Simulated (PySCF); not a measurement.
**Shieldings and the share of exact exchange**

Molecule: `[GeH3][GeH2][SiH3]`, Ge$_{2}$H$_{8}$Si.

Geometry:
```
atom   x (Å)   y (Å)   z (Å)
 Si1   1.862   0.749   0.001
 Ge2   0.218  -0.970  -0.108
 Ge3  -2.007  -0.025   0.070
  H4   3.240   0.189  -0.150
  H5   1.622   1.743  -1.090
  H6   1.768   1.452   1.317
  H7   0.443  -1.985   1.030
  H8   0.346  -1.721  -1.449
  H9  -2.257   0.946  -1.099
 H10  -2.143   0.754   1.391
 H11  -3.082  -1.127   0.035
```

GIAO shieldings (ppm, equivalent atoms averaged) in PySCF on the PBE0-D3(BJ)/def2-SVP geometry, basis pcSseg-2, gas phase, non-relativistic:

| functional | exact exchange (%) | σ(Ge3) | σ(Ge2) |
| --- | --- | --- | --- |
| BLYP | 0 | 1567.3 | 1588.9 |
| BP86 | 0 | 1588.5 | 1619.2 |
| PBE | 0 | 1602.4 | 1633.0 |
| B3LYP | 20 | 1611.5 | 1637.4 |
| mPW1PW91 | 25 | 1644.6 | 1679.2 |
| BHandHLYP | 50 | 1674.0 | 1703.3 |
| HF | 100 | 1769.5 | 1803.2 |

Task: Fit each shielding as a line in the percentage of exact exchange.

Result: σ(Ge3) = 1585.8 + 1.83 x (rms 11.5 ppm); σ(Ge2) = 1613.7 + 1.89 x (rms 15.0 ppm). The functionals also differ in their semilocal parts, which the line can't hold; Hartree–Fock has no correlation at all.

Task: What does the line predict for PBE0 (25 %), and what does the run give?

Result: σ(Ge3): 1631.5 predicted, 1654.6 computed; σ(Ge2): 1661.0 predicted, 1689.6 computed ppm.

Time and hardware: 8 timed runs behind this (inputs of 11 atoms) took 23 to 42 s of wall time each (median 38 s), on one thread of Arm Neoverse V2 (where recorded). Of these: HF/pcSseg-2 NMR shielding, 23 s; mPW1PW91/pcSseg-2 NMR shielding, 36 s; BP86/pcSseg-2 NMR shielding, 39 s; PBE0/pcSseg-2 NMR shielding, 42 s. This isn't a like-for-like benchmark. Some hosts were shared, so the times are rough.
